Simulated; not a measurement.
CH2O2Si, SMILES `O=C[Si]O` (charge 0, multiplicity 1).

Z-matrix (Å, degrees):
```
C
O 1 1.2308
H 1 1.1067 2 119.46
Si 1 1.9173 3 155.65 2 178.29
O 4 1.6574 1 100.30 3 -83.71
H 5 0.9592 4 122.94 1 8.14
```
Charge 0, spin multiplicity 1.

Problem. Give the natural occupations of the active orbitals, the CASSCF energy and the corrected energy for the program with frozen-core fic-MRCISD+Q@CASSCF(2e,2o)/cc-pVTZ // PBE0-D3(BJ)/def2-TZVP.

Solution. 
The natural occupations is 1.93, 0.07. The CASSCF energy is -477.7775 Ha and the corrected energy is -478.4883 Ha. The weight of the reference is 0.869.
